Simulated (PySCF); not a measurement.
C2H10Ga2O2, singlet, at a GFN2-xTB geometry (such geometries of metal compounds can be far from the true shape); HF/STO-3G (PySCF).

Input for PySCF:
```python
from pyscf import gto, scf

mol = gto.M(
    atom='''
Ga    1.46277704   -0.25689119   -0.02286225
Ga   -1.46772919    0.28640224   -0.20417473
O     0.21763087    1.25248104    0.03527047
C     0.45917358    2.63707123    0.27971933
H     1.34972456    2.74675217    0.90595294
H     0.61718755    3.16656778   -0.66400551
H    -0.40255524    3.07195260    0.79505032
H     2.11469829   -0.48051900    1.35995838
H     2.22821843   -0.29267559   -1.36260812
O    -0.23089643   -1.22988886   -0.15459538
C    -0.49277585   -2.63188593   -0.12324978
H    -1.47069655   -2.80969659    0.33426539
H    -0.49192127   -3.04031612   -1.13771159
H     0.28025229   -3.13418361    0.46610250
H    -2.31657865    0.34140993    1.08565313
H    -2.03024358    0.49666626   -1.62596650
''',
    basis='sto-3g',
    verbose=4,
)

mf = scf.RHF(mol)
mf.kernel()
```

What does PySCF print? Leave out banner, timings and long lists.


```
PySCF version 2.14.0

[INPUT] verbose = 4
[INPUT] num. atoms = 16
[INPUT] num. electrons = 100
[INPUT] charge = 0
[INPUT] spin (= nelec alpha-beta = 2S) = 0
[INPUT] symmetry False subgroup None
[INPUT] Mole.unit = angstrom
[INPUT] Symbol           X                Y                Z      unit          X                Y                Z       unit  Magmom
[INPUT]  1 Ga     1.462777040000  -0.256891190000  -0.022862250000 AA    2.764247986902  -0.485453992914  -0.043203391091 Bohr   0.0
[INPUT]  2 Ga    -1.467729190000   0.286402240000  -0.204174730000 AA   -2.773606194130   0.541221795062  -0.385834321257 Bohr   0.0
[INPUT]  3 O      0.217630870000   1.252481040000   0.035270470000 AA    0.411262740551   2.366846141810   0.066651528585 Bohr   0.0
[INPUT]  4 C      0.459173580000   2.637071230000   0.279719330000 AA    0.867712309836   4.983342395670   0.528592925447 Bohr   0.0
[INPUT]  5 H      1.349724560000   2.746752170000   0.905952940000 AA    2.550609761999   5.190609333355   1.712002938345 Bohr   0.0
[INPUT]  6 H      0.617187550000   3.166567780000  -0.664005510000 AA    1.166315436991   5.983945859072  -1.254788559102 Bohr   0.0
[INPUT]  7 H     -0.402555240000   3.071952600000   0.795050320000 AA   -0.760719153609   5.805149081646   1.502427360048 Bohr   0.0
[INPUT]  8 H      2.114698290000  -0.480519000000   1.359958380000 AA    3.996200604186  -0.908049307650   2.569948879007 Bohr   0.0
[INPUT]  9 H      2.228218430000  -0.292675590000  -1.362608120000 AA    4.210722578408  -0.553076708445  -2.574956161908 Bohr   0.0
[INPUT] 10 O     -0.230896430000  -1.229888860000  -0.154595380000 AA   -0.436331015840  -2.324153109054  -0.292142928323 Bohr   0.0
[INPUT] 11 C     -0.492775850000  -2.631885930000  -0.123249780000 AA   -0.931211397300  -4.973543598796  -0.232908329113 Bohr   0.0
[INPUT] 12 H     -1.470696550000  -2.809696590000   0.334265390000 AA   -2.779213691843  -5.309557048224   0.631670040021 Bohr   0.0
[INPUT] 13 H     -0.491921270000  -3.040316120000  -1.137711590000 AA   -0.929596475148  -5.745364798900  -2.149963313843 Bohr   0.0
[INPUT] 14 H      0.280252290000  -3.134183610000   0.466102500000 AA    0.529600073882  -5.922748647001   0.880806070975 Bohr   0.0
[INPUT] 15 H     -2.316578650000   0.341409930000   1.085653130000 AA   -4.377699194515   0.645171263907   2.051587081977 Bohr   0.0
[INPUT] 16 H     -2.030243580000   0.496666260000  -1.625966500000 AA   -3.836604332356   0.938563206712  -3.072631372718 Bohr   0.0

nuclear repulsion = 810.539704402356
number of shells = 38
number of NR pGTOs = 198
number of NR cGTOs = 66
basis = sto-3g
ecp = {}

******** <class 'pyscf.scf.hf.RHF'> ********
method = RHF
initial guess = minao
damping factor = 0
level_shift factor = 0
DIIS = <class 'pyscf.scf.diis.CDIIS'>
diis_start_cycle = 1
diis_space = 8
diis_damp = 0
SCF conv_tol = 1e-09
SCF conv_tol_grad = None
SCF max_cycles = 50
direct_scf = True
direct_scf_tol = 1e-13
Set gradient conv threshold to 3.16228e-05
Initial guess from minao.
init E= -4025.57703777563
  HOMO = -0.637016982918634  LUMO = -0.296546454652498  gap/eV = 9.26467
cycle= 1 E= -4029.86964387431  delta_E= -4.29  |g|= 0.898  |ddm|= 4.45
  HOMO = 0.0178610464266946  LUMO = 0.385673257445668  gap/eV = 10.00868
cycle= 2 E= -4030.17928131577  delta_E= -0.31  |g|= 0.321  |ddm|= 1.85
  HOMO = -0.167528414947291  LUMO = 0.297328075911684  gap/eV = 12.64939
cycle= 3 E= -4030.21333426629  delta_E= -0.0341  |g|= 0.0661  |ddm|= 0.483
  HOMO = -0.22487996266716  LUMO = 0.290604637336434  gap/eV = 14.02705
cycle= 4 E= -4030.21600320337  delta_E= -0.00267  |g|= 0.0238  |ddm|= 0.131
  HOMO = -0.233171743552715  LUMO = 0.290153117786  gap/eV = 14.24039
cycle= 5 E= -4030.2167788356  delta_E= -0.000776  |g|= 0.0113  |ddm|= 0.092
  HOMO = -0.240090057231383  LUMO = 0.290671354740848  gap/eV = 14.44275
cycle= 6 E= -4030.21709225798  delta_E= -0.000313  |g|= 0.0035  |ddm|= 0.0875
  HOMO = -0.241741026160625  LUMO = 0.290839697139967  gap/eV = 14.49226
cycle= 7 E= -4030.21712080915  delta_E= -2.86e-05  |g|= 0.00118  |ddm|= 0.0284
  HOMO = -0.242003536728115  LUMO = 0.29094119370989  gap/eV = 14.50216
cycle= 8 E= -4030.21712322522  delta_E= -2.42e-06  |g|= 0.000417  |ddm|= 0.00715
  HOMO = -0.242061579106239  LUMO = 0.290965941337005  gap/eV = 14.50442
cycle= 9 E= -4030.21712354298  delta_E= -3.18e-07  |g|= 0.000112  |ddm|= 0.00275
  HOMO = -0.242125486614768  LUMO = 0.290955911083189  gap/eV = 14.50588
cycle= 10 E= -4030.21712356217  delta_E= -1.92e-08  |g|= 2.21e-05  |ddm|= 0.000751
  HOMO = -0.242111504127533  LUMO = 0.290957463371416  gap/eV = 14.50555
cycle= 11 E= -4030.21712356273  delta_E= -5.62e-10  |g|= 6.37e-06  |ddm|= 0.000112
  HOMO = -0.242112232804622  LUMO = 0.290957104648431  gap/eV = 14.50556
Extra cycle  E= -4030.21712356276  delta_E= -2.55e-11  |g|= 3.22e-06  |ddm|= 1.88e-05
converged SCF energy = -4030.21712356276
```
